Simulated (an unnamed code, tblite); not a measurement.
Removing and adding an electron: C₆₄H₆₂, a nanocrystal cut from hexagonal diamond. Total charge 0; singlet. Geometry: PBE-D4/def2-SVP. The unnamed code, gas phase; energy differences of separate SCF runs; the oxidised species was run as a doublet alone; the reduced species was run as a doublet alone.

```xyz
126

C     2.701    1.959    1.513
C     3.899    1.011    1.646
C     1.517    1.444    2.388
C     1.864    0.139    3.121
C    -0.509    0.584    3.894
C     0.681   -0.371    4.003
C     3.452   -0.377    1.169
C     2.265   -0.882    2.045
C     0.246   -1.765    3.548
C    -0.499    3.590    1.851
C    -1.718    3.126    2.675
C     3.455    2.570   -0.842
C     1.050    3.004   -0.097
C     2.268    2.067    0.030
C    -0.139    2.523    0.799
C     0.258    1.202    1.521
C    -2.115    1.700    2.262
C    -0.950    0.693    2.422
C     3.836    1.510   -1.882
C     4.218    0.197   -1.192
C     1.823    0.652   -0.446
C     3.035   -0.319   -0.322
C     0.619    0.133    0.447
C     1.025   -1.186    1.169
C    -1.397   -0.735    1.939
C    -0.175   -1.716    2.067
C    -2.618   -1.250    2.771
C     2.566   -1.711   -0.792
C     1.396   -2.250    0.095
C     1.800   -3.562    0.797
C    -0.564   -3.123    1.551
C     0.609   -4.113    1.609
C    -0.609    4.113   -1.609
C     0.565    3.123   -1.551
C    -1.800    3.562   -0.797
C    -1.396    2.250   -0.095
C    -2.566    1.711    0.792
C     2.618    1.250   -2.771
C     0.175    1.716   -2.067
C     1.397    0.735   -1.939
C    -1.025    1.186   -1.169
C    -0.619   -0.133   -0.447
C    -3.035    0.319    0.322
C    -1.823   -0.652    0.446
C    -4.218   -0.197    1.192
C    -3.836   -1.510    1.882
C     0.950   -0.693   -2.422
C     2.115   -1.700   -2.262
C    -0.258   -1.202   -1.521
C     0.139   -2.523   -0.799
C    -2.268   -2.067   -0.030
C    -1.050   -3.004    0.097
C    -3.455   -2.570    0.842
C     1.718   -3.126   -2.675
C     0.499   -3.590   -1.851
C    -0.246    1.765   -3.548
C    -2.265    0.882   -2.045
C    -3.452    0.377   -1.169
C    -0.681    0.371   -4.003
C     0.509   -0.584   -3.894
C    -1.864   -0.139   -3.121
C    -1.517   -1.444   -2.388
C    -3.899   -1.011   -1.646
C    -2.701   -1.959   -1.513
H     2.990    2.980    1.849
H     4.258    0.972    2.693
H     4.763    1.375    1.061
H     1.291    2.216    3.145
H     2.729    0.319    3.788
H    -0.248    1.578    4.304
H    -1.351    0.220    4.517
H     1.014   -0.420    5.061
H     4.299   -1.093    1.249
H     2.585   -1.810    2.552
H     1.062   -2.496    3.704
H    -0.597   -2.127    4.171
H     0.380    3.779    2.497
H    -0.696    4.556    1.346
H    -1.510    3.174    3.763
H    -2.590    3.791    2.501
H     4.330    2.820   -0.208
H     3.187    3.513   -1.359
H     1.372    4.014    0.245
H    -2.957    1.382    2.909
H     4.681    1.874   -2.504
H     5.129    0.336   -0.574
H     4.495   -0.555   -1.959
H    -2.897   -0.523    3.559
H    -2.364   -2.181    3.314
H     3.435   -2.401   -0.700
H     2.680   -3.376    1.443
H     2.149   -4.293    0.041
H    -1.379   -3.526    2.185
H     0.898   -4.318    2.659
H     0.263   -5.083    1.193
H    -0.263    5.083   -1.193
H    -0.898    4.318   -2.659
H     1.379    3.526   -2.185
H    -2.149    4.294   -0.041
H    -2.680    3.376   -1.443
H    -3.435    2.401    0.700
H     2.364    2.181   -3.314
H     2.897    0.523   -3.559
H    -4.495    0.555    1.959
H    -5.128   -0.336    0.574
H    -4.681   -1.874    2.504
H     2.957   -1.382   -2.909
H    -1.372   -4.014   -0.245
H    -3.187   -3.514    1.359
H    -4.330   -2.820    0.208
H     2.590   -3.791   -2.501
H     1.510   -3.174   -3.763
H     0.696   -4.556   -1.346
H    -0.380   -3.779   -2.497
H     0.597    2.127   -4.171
H    -1.062    2.496   -3.704
H    -2.585    1.810   -2.552
H    -4.299    1.093   -1.249
H    -1.014    0.420   -5.061
H     1.351   -0.220   -4.517
H     0.247   -1.578   -4.304
H    -2.729   -0.319   -3.788
H    -1.291   -2.216   -3.145
H    -4.763   -1.375   -1.061
H    -4.258   -0.972   -2.693
H    -2.990   -2.980   -1.849
```

The xTB rows come from tblite. Single mean-field runs in def2-SVP are fitted with def2-universal-jkfit. HOMO above LUMO, or a gap near zero within one spin, warns that the state may not be the lowest or that an electron is smeared out.

Question: Estimate orbital energies and vertical ionisation energies and electron affinities at: GFN1-xTB; GFN2-xTB; PBE-D4/def2-SVP; BLYP-D4/def2-SVP; PBE0-D4/def2-SVP.

Answer: 
```
           level  −HOMO (eV)  vertical IE (eV)  −LUMO (eV)  vertical EA (eV)  HOMO–LUMO gap (eV)  IE − EA (eV)                                                                                                               remarks
        GFN1-xTB       10.66             12.13        3.34              2.02                7.32         10.12                                                                                                                     –
        GFN2-xTB        9.34             10.84        0.65             -0.85                8.69         11.68                                                                                                                     –
 PBE-D4/def2-SVP        4.69              6.30       -0.33             -1.42                5.02          7.72  HOMO above zero (-1 doublet), gap within one spin near zero (+1 doublet), gap within one spin near zero (-1 doublet)
BLYP-D4/def2-SVP        4.61              6.34       -0.42             -1.39                5.03          7.73  HOMO above zero (-1 doublet), gap within one spin near zero (+1 doublet), gap within one spin near zero (-1 doublet)
PBE0-D4/def2-SVP        5.80              6.89       -1.22             -1.98                7.02          8.88                                                                                          HOMO above zero (-1 doublet)
```

   A HOMO above zero means that the electron is unbound at that level or that self-interaction error raises the level; the energy of removing that electron tells which. Raw xTB energy differences between charge states are shifted by several eV; the methods need an empirical correction for them. Sets without diffuse functions give affinities that are too small. A negative affinity means that the extra electron isn't bound; its size then hangs on the basis.

Wall times with 126 atoms in the input: BLYP-D4/def2-SVP single point in the unnamed code (3 runs), 10 to 16 s each on one NVIDIA H100 GPU, with 11 threads; PBE-D4/def2-SVP single point in the unnamed code (3 runs), 7.5 to 16 s each on one NVIDIA H100 GPU, with 11 threads; PBE0-D4/def2-SVP single point in the unnamed code (3 runs), 10 to 31 s each on one NVIDIA H100 GPU, with 11 threads. They ran on 11 threads of AMD EPYC 7R13, plus one NVIDIA H100 GPU. The times give a sense of scale, and aren't a controlled comparison. The hosts were shared with other jobs. The unnamed code was a development build.
